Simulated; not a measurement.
Mulliken charges of CH4AlNO, SMILES `[NH2][Al]1[CH2][O]1` from PBE/def2-TZVPP (PBE0-D4/def2-TZVP geometry).

| atom | x (Å) | y (Å) | z (Å) | charge (e) |
| --- | --- | --- | --- | --- |
| N1 | -0.973 | 1.635 | -0.392 | -0.371 |
| Al2 | -0.099 | 0.150 | -0.083 | 0.332 |
| C3 | 0.896 | -1.312 | 0.541 | -0.072 |
| O4 | 0.318 | -1.319 | -0.837 | -0.362 |
| H5 | -1.446 | 1.852 | -1.255 | 0.154 |
| H6 | -1.073 | 2.389 | 0.266 | 0.154 |
| H7 | 0.483 | -2.102 | 1.169 | 0.082 |
| H8 | 1.986 | -1.350 | 0.535 | 0.082 |

Question: By hand: the dipole of these point charges (1 e Å = 4.8032 D).

Answer: Σ q r = (-0.037, 0.385, 0.369) e Å, of length 0.535 e Å = 2.57 D.

Question: How does the dipole of the full density compare? (Estimate.)

Answer: the program gave: (-0.255, 0.646, 0.162) e Å, 3.43 D; the point charges give 0.75 times that, at 33° from its direction.

Point charges leave out the atoms' own dipoles, such as those of lone pairs, and Mulliken's split depends on the basis, so the two needn't agree.

Wall-clock times of runs on this molecule (8 atoms): PBE0-D4/def2-TZVPP single point, 2.9 s; PBE0-D4/def2-TZVP relaxation, 30 s; PBE0-D4/def2-TZVP vibrational analysis, 96 s. They ran on 2 threads of Arm Neoverse V1. The hosts were shared, and the program was a development build.
